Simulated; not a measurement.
Consider the formal exchange of groups at the Se–C bond: `CC([SeH])[TeH]` + `[F][GeH]([F])[Cl]` → `[F][Ge]([F])([Cl])[SeH]` + `CC[TeH]`.

Gas-phase electronic energies from the program, PBE0-D4/def2-TZVP geometries. CCSD(T)/CBS is the MP2 limit (def2-TZVPP, def2-QZVPP) plus CCSD(T) − MP2 in def2-TZVPP, frozen cores. DFT in def2-TZVPP. def2 core potentials past Kr. For Ge, Se, Te outer-core shells are correlated without core-valence functions, which leaves a few kJ/mol of doubt a bond. Scalar relativity is left out up to krypton. One conformer a species, not always the lowest.

**Question.** Is it downhill or uphill in electronic energy at CCSD(T)/CBS, and by how much? (Estimate.)

**Answer.** The program gave: Downhill: ΔE = -0.99 eV.

**Question.** What do these levels give: PBE-D4, r2SCAN-D4, B97M-V, CAM-B3LYP-D4, PBE-QIDH, BLYP? (Estimate.)

**Answer.** The calculation gave: PBE-D4 -1.06, r2SCAN-D4 -1.10, B97M-V -1.04, CAM-B3LYP-D4 -1.07, PBE-QIDH -1.05, BLYP -1.11 eV.

Largest T1 diagnostic among the species: 0.012.

Leaving LDA and LC-ωPBE aside and taking each functional with its dispersion term where it has one, the values, not all of them listed here, spread over 0.08 eV, from r2SCAN0-D4 to revPBE-D4. LDA lies +0.09 eV from PBE without D4. In def2-TZVPP, CCSD(T) changes the Hartree–Fock value by +0.17 eV (the triples alone add +0.03 eV) and MP2 changes it by +0.22 eV.

Wall-clock times of runs on species here (5 to 10 atoms): revPBE-D4/def2-TZVPP single point (4 runs), 1.4 to 3.2 s each on 2 to 4 threads; LC-wPBE/def2-TZVPP single point, 4.2 s on 4 threads; B97M-V/def2-TZVPP single point (4 runs), 6 to 14 s each on 2 to 4 threads; CCSD(T)/def2-TZVPP single point (4 runs), 27 s to 5.9 min each on 2 to 4 threads. The processor was AMD EPYC 7R43 (where recorded). Some hosts were shared, and the program was a development build.
